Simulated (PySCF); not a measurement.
## Unknown compound

The spectra below were simulated for a compound C₇H₈ClFSi.

1H NMR (600 MHz, computed): δ 6.91 (m, 1H), 6.14 (m, 1H), 6.01 (m, 1H), 5.70 (m, 1H), 5.56 (m, 1H), 2.03 (d, 3H).

13C{1H} NMR (computed): δ 160.7 (CH), 132.6 (C), 132.0 (CH2), 128.0 (CH), 108.8 (C), 102.6 (C), 25.7 (CH3).

[PySCF: PBE0/pcSseg-1 with gauge-including orbitals; geometry: GFN2-xTB; one conformer; fast rotation and ring inversion assumed for equivalent nuclei; non-relativistic; gas phase]

References, each an isolated molecule treated in the same way: 1H, 13C against TMS.

Deduce the structure.

Answers


The formula gives 4 degrees of unsaturation (no ring in the answer). 7 carbon signals for 7 carbons: no two carbons are equivalent. Carbon types of the structure: 3 × C, 2 × CH, 1 × CH2, 1 × CH3, leaving 1 H on heteroatoms. δC 160.7, 128.0: alkene CH; an sp2 carbon of a C=C bond. δC 132.6: fully substituted alkene carbon; the olefinic region. δC 132.0: terminal =CH2 carbon; the olefinic region. δC 108.8, 102.6: alkyne carbon. δH 6.91, 5.70: hydrogen on an alkene CH; olefinic region. δH 6.14, 6.01: hydrogen on a terminal =CH2 carbon; olefinic region. δH 2.03: hydrogen on an allylic methyl carbon; allylic position.

The compound is SMILES C(=C)(Cl)C#C[Si@@H](F)/C=C\C.

The shifts were computed for this structure.

Carbons that carry Cl, above all several Cl atoms, come out too deshielded, partly because spin–orbit coupling is missing. Splittings by 19F in the carbon and heteronuclear signals aren't shown, as no couplings were computed. Shifts are as computed. Against solution values, carbons near 30 ppm lie about +3 ppm off and those near 130 ppm about +5 ppm; carbons on Cl a further +6 ppm. Of 1309 compounds with measured shifts, 239 miss one by over three times the rms of a fit or turn the order of signals round; such compounds aren't used in these exercises. No couplings were computed; multiplicities are counted from neighbouring protons, with m where these are inequivalent, close in shift, in a saturated or five-membered ring or joined by F or P, and br s for small geminal =CH2 splittings.

The PBE0/pcSseg-1 NMR shielding run behind this (18 atoms in its input) took 92 s of wall time on one thread of Arm Neoverse N1, with a peak memory of 1 GiB. The host was shared, so the time is rough.
